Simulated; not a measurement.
Reactions of `[AlH2][SiH2][SiH3]`.

Gas-phase electronic energies from the program, PBE0-D4/def2-TZVP geometries. CBS: MP2 limit from def2 TZ/QZ plus the TZ coupled-cluster correction, frozen cores. This one scheme is used for every species. Functionals use def2-TZVPP. For Se outer-core shells are correlated without core-valence functions, which leaves a few kJ/mol of doubt a bond. Scalar relativity is left out up to krypton. Each species was taken in one conformer, which may not be the lowest. Close contacts that the SMILES don't draw, and that count in the energies: H···Al 2.01 Å in `[AlH2][SiH2][SiH2][SiH3]`.

| reaction | B2PLYP (kJ/mol) | CCSD(T)/CBS(def2) (kJ/mol) |
| --- | --- | --- |
| `[AlH2][SiH2][SiH3]` + `OC(F)F` → `FC(F)O[SiH3]` + `[AlH2][SiH3]` | -73 | -68 |
| `[AlH2][SiH2][SiH3]` + `CB(C)C=O` → `O=C[SiH2][SiH2][AlH2]` + `CBC` | 20 | 20 |
| `[AlH2][SiH2][SiH3]` + `C=CCC[SiH3]` → `[AlH2][SiH2][SiH2][SiH3]` + `C=CCC` | -23 | -29 |
| `[AlH2][SiH2][SiH3]` + `C=C=C[SeH]` → `[AlH2][SeH]` + `C=C=C[SiH2][SiH3]` | -172 | -173 |
| `[AlH2][SiH2][SiH3]` + `CO[Si](F)(S)Cl` → `[AlH2][SiH]([SiH3])Cl` + `CO[SiH](F)S` | 19 | 21 |
| `[AlH2][SiH2][SiH3]` + `C[SiH](O)P` → `[AlH2][SiH2]P` + `C[SiH](O)[SiH3]` | 19 | 20 |

Largest T1 diagnostic: 0.016, for `O=C[SiH2][SiH2][AlH2]`.

Wall times of runs on species here: PBE0-D4/def2-TZVP vibrational analysis (14 runs), 34 s to 4.7 min each. They ran on 2 to 4 threads of various Arm Neoverse and Intel Xeon processors (where recorded). Some shared hosts; development build.
